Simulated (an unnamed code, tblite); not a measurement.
Two members of one family (Series CpMo(NO)2X), computed with the unnamed code in the gas phase; def2 core potentials for Mo, no spin–orbit coupling. The two geometries come from different levels. Binding counts from free atoms in the multiplicity of their measured ground term, without zero-point energy. Singlets are spin-restricted. A dash marks a value that wasn't run or was left out as unsound. The structures are stationary points that may keep the symmetry of their start. Remarks come from the PBE and PBE0 runs and from stability tests at other levels; not every state was tested.

First: MoCp(NO)2H (singlet, charge 0, PBE0-D4/def2-SVP geometry).

```xyz
16

Mo   -0.6089    0.6276    0.0394
C     0.6258   -1.0561    1.1736
C     1.5450   -0.2108    0.4874
C     1.3116   -0.3490   -0.9079
C     0.2486   -1.2816   -1.0854
C    -0.1721   -1.7145    0.2003
H     0.5523   -1.1830    2.2526
H     2.3031    0.4200    0.9502
H     1.8593    0.1560   -1.7018
H    -0.1643   -1.6105   -2.0378
H    -0.9657   -2.4296    0.4043
N    -1.2378    1.6669   -1.3038
O    -1.5724    2.3110   -2.2099
N    -0.7882    1.9410    1.2752
O    -0.8222    2.7677    2.0896
H    -2.1140   -0.0551    0.3739
```

```
              level  HOMO (eV)  LUMO (eV)  gap (eV)  vertical IE (eV)  binding per atom (eV)
    PBE-D4/def2-SVP      -5.21      -3.50      1.72                 –                   4.93
  BLYP-D4/def2-TZVP      -5.15      -3.43      1.71                 –                   4.69
r2SCAN-D4/def2-TZVP      -5.46      -3.51      1.95              7.95                   4.60
   PBE0-D4/def2-SVP      -6.38      -2.71      3.67                 –                   4.65
  PBE0-D4/def2-TZVP      -6.38      -2.71      3.67              8.05                   4.59
```

Metal–donor distances: 5 × C 2.35 to 2.39 Å, 2 × N 1.81 Å, 1 × H 1.69 Å. The relaxed triplet lies at 0.89 eV (PBE0-D4/def2-TZVP) to 1.10 eV (PBE-D4/def2-TZVP) from the singlet. Remarks: spin-contaminated (⟨S²⟩ up to 2.17) (triplet), spin-contaminated (⟨S²⟩ up to 0.85) (+1 doublet).

Second: MoCp(NO)2(CN) (singlet, charge 0, PBE-D4/def2-SVP geometry).

```
atom   x (Å)   y (Å)   z (Å)
 Mo1  -0.480  -0.589  -0.149
  C2   0.675   1.380  -0.844
  C3   1.620   0.580  -0.131
  C4   1.174   0.448   1.220
  C5  -0.058   1.179   1.349
  C6  -0.367   1.753   0.076
  H7   0.735   1.658  -1.902
  H8   2.516   0.113  -0.559
  H9   1.685  -0.110   2.014
 H10  -0.649   1.286   2.267
 H11  -1.236   2.380  -0.155
 N12  -1.871  -0.646  -1.345
 O13  -2.773  -0.552  -2.091
 N14  -1.299  -1.719   1.042
 O15  -1.818  -2.342   1.891
 C16   0.706  -2.028  -1.081
 N17   1.439  -2.793  -1.601
```

What does the change do? Estimate second minus first.


```
              level  Δ HOMO (eV)  Δ LUMO (eV)  Δ gap (eV)  Δ vertical IE (eV)  Δ binding per atom (eV)
    PBE-D4/def2-SVP        -0.63        -0.76       -0.13                   –                     0.32
  BLYP-D4/def2-TZVP        -0.67        -0.78       -0.12                   –                     0.30
r2SCAN-D4/def2-TZVP        -0.68        -0.81       -0.13                0.54                     0.27
   PBE0-D4/def2-SVP        -0.63        -0.82       -0.19                   –                     0.28
  PBE0-D4/def2-TZVP        -0.66        -0.84       -0.17                0.57                     0.28
```

Metal–donor distances: 6 × C 2.08 to 2.40 Å, 2 × N 1.84 Å. The relaxed triplet lies at 1.16 eV (CAM-B3LYP-D4/def2-TZVP) to 1.53 eV (RPA@PBE/def2-TZVP) from the singlet. Remarks: restricted SCF unstable in HF, spin-contaminated (⟨S²⟩ up to 2.15) (triplet).

Run times: 57 timed runs behind this (inputs of 16 to 17 atoms) needed up to 2.3 min of wall time each (median 6 s), on 1 to 4 threads of AMD EPYC 7R13 or Arm Neoverse V2, plus one NVIDIA H100 GPU for 27 of the runs. Of these: BLYP-D4/def2-TZVP single point in the unnamed code (6 runs, 16 to 17 atoms), 3 to 13 s each on 2 to 4 threads, plus one NVIDIA H100 GPU for 4 of the runs; CAM-B3LYP-D4/def2-TZVP single point in the unnamed code (4 runs, 17 atoms), 3.5 to 13 s each on one NVIDIA H100 GPU, with 2 threads; PBE0-D4/def2-SVP single point in the unnamed code (2 runs, 16 to 17 atoms), 4.9 to 9 s each on 2 to 4 threads; PBE0-D4/def2-TZVP single point in the unnamed code (7 runs, 16 to 17 atoms), 3.6 s to 2.3 min each on 2 to 4 threads, plus one NVIDIA H100 GPU for 4 of the runs; r2SCAN-D4/def2-TZVP single point in the unnamed code (7 runs, 16 to 17 atoms), 3.2 to 34 s each on 2 to 4 threads, plus one NVIDIA H100 GPU for 4 of the runs; PBE0-D4/def2-SVP relaxation in the unnamed code (16 atoms), 42 s on 4 threads. Each time covers all that its run computed. The hosts and some GPUs were shared, so the times are rough. The unnamed code was a development build.
